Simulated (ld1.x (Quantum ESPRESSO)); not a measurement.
Configuration tests for titanium (ultrasoft)

| Item | Value |
| --- | --- |
| Element | Ti |
| Generator | ld1.x (Quantum ESPRESSO) 7.5 |
| Type | ultrasoft |
| Functional | BLYP |
| Relativity | fully relativistic |
| Frozen core | [Ne] |
| Valence charge | 12 |
| Reference configuration | 3s2 3p6 3d2 4s0 4p0 (charge +2) |
| Partial waves | 3s (bound): rcut 1.75, rcutus 2.00 bohr; 4s (bound, empty): rcut 1.75, rcutus 2.00 bohr; 3p (bound): rcut 1.45, rcutus 1.80 bohr; 4p (bound, empty): rcut 1.45, rcutus 1.80 bohr; 3d (bound): rcut 2.05, rcutus 2.35 bohr; 3d channel at -0.75 Ry: rcut 2.05, rcutus 2.35 bohr |
| Local potential | all-electron potential smoothed inside 1.90 bohr (lloc = -1) |
| Core correction | Bessel-smoothed model core inside 1.20 bohr |
| Augmentation charge | PSQ, inside the norm-conserving radii |

Open shells are filled in proportion to 2j + 1 (rel_dist='average').

Energies are relative to the spin-unpolarised reference configuration 3s2 3p6 3d2 4s0 4p0; without spin polarisation the order of configurations can differ from experiment. The frozen-core shift is the all-electron ΔE with the core orbitals held at their reference shape minus the fully relaxed ΔE.

Its overlap operator is not positive definite in a basis up to 400 Ry (lowest eigenvalue s -0.48), so the file is unfit for use: the generalised eigenproblem breaks down once the basis is large enough, and its test numbers describe a broken file.

```tsv
valence configuration	charge	ΔE all-electron (eV)	error AE − PS (meV)	frozen-core shift (meV)
3s2 3p6 3d2 4s2 4p0	0	-21.005	-0.5	+0.1
3s2 3p6 3d2 4s1 4p0	+1	-13.718	-0.5	0.0
3s2 3p6 3d1 4s0 4p0	+3	26.944	-71	+0.4
3s1 3p6 3d2 4s2 4p0	+1	48.357	-885	+2.4
3s2 3p5 3d2 4s2 4p0	+1	24.338	-151	+3.3
3s2 3p6 3d2.5 4s1.5 4p0	0	-20.652	+19	0.0
3s2 3p6 3d2 4s1 4p1	0	-17.903	-2.0	+0.1
```

Levels in the configuration 3s2 3p6 3d2 4s1 4p1:

| level | all-electron (eV) | pseudo (eV) |
| --- | --- | --- |
| 3s j=1/2 | -63.673 | -63.784 |
| 3p j=1/2 | -40.416 | -40.469 |
| 3p j=3/2 | -39.753 | -39.805 |
| 3d j=3/2 | -5.418 | -5.442 |
| 3d j=5/2 | -5.370 | -5.395 |
| 4s j=1/2 | -5.133 | -5.135 |
| 4p j=1/2 | -1.949 | -1.947 |
| 4p j=3/2 | -1.918 | -1.916 |

ld1.x printed “convergence not achieved” for 6 of the counted tests; their residual had stalled under 1e-8, short of the target of 1e-14.

The ghost test of this file was not conclusive.

The run behind this took 7.6 s of wall time on one thread (processor not recorded).
